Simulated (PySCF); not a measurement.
How many f electrons in PaF?

Unrestricted PBE0; PySCF, spin-free X2C with a Gaussian nucleus, basis sets Pa ANO-RCC-VDZP, F ANO-RCC-VDZP. The search starts from ions with several 5f fillings and holds each by maximum overlap.

The lowest solution has 2Ms+1 = 3, about 2.0 5f electrons, near 2.05 Å.

The lowest solution of each spin and filling, followed along the bond (rough minima from three points):

```json
{"2Ms+1": "3", "5f population": "2.01", "⟨S²⟩ at the start": "2.00", "R at minimum (Å)": "2.05", "Te (eV)": "0.00"}
{"2Ms+1": "1", "5f population": "1.91", "⟨S²⟩ at the start": "1.02", "R at minimum (Å)": "2.03", "Te (eV)": "0.47"}
{"2Ms+1": "5", "5f population": "1.94", "⟨S²⟩ at the start": "6.01", "R at minimum (Å)": "2.07", "Te (eV)": "0.49"}
```

Solutions at the starting distance of 2.150 Å, counted from the lowest; the search is not exhaustive:

```tsv
2Ms+1	5f population	E (eV)	⟨S²⟩	⟨Lz²⟩	μ (D)
3	2.01	0.00	2.00	9.0	-2.74
3	2.01	0.04	2.07	10.2	-2.81
3	1.99	0.08	2.00	4.0	-2.86
5	1.94	0.43	6.01	12.9	-3.44
5	1.91	0.50	6.00	13.9	-3.49
1	1.91	0.50	1.02	8.0	-2.85
3	1.53	0.73	2.53	8.0	-2.82
5	2.10	0.98	6.00	9.0	-2.00
1	1.92	1.08	2.01	9.6	-3.77
5	2.06	1.23	6.00	9.8	-1.96
3	2.18	1.49	3.00	9.0	-2.40
1	1.71	1.57	2.01	12.0	-3.29
```

Partly filled real f orbitals mix terms, so no term symbols are given. A population far from a whole number shows f orbitals mixing with d and ligand orbitals, not a clean configuration. A positive dipole means Pa(−)F(+).

These are scalar-relativistic numbers at best; spin–orbit coupling would shift them, the dissociation energy most. With d or f electrons several states lie close, and the lowest PBE0 determinant need not be the measured ground state.

A run of the PySCF calculation behind this (2 atoms in its input) took 9.6 min (wall time) on 2 threads of Intel Xeon Platinum 8488C (Sapphire Rapids). The host was shared with other jobs.
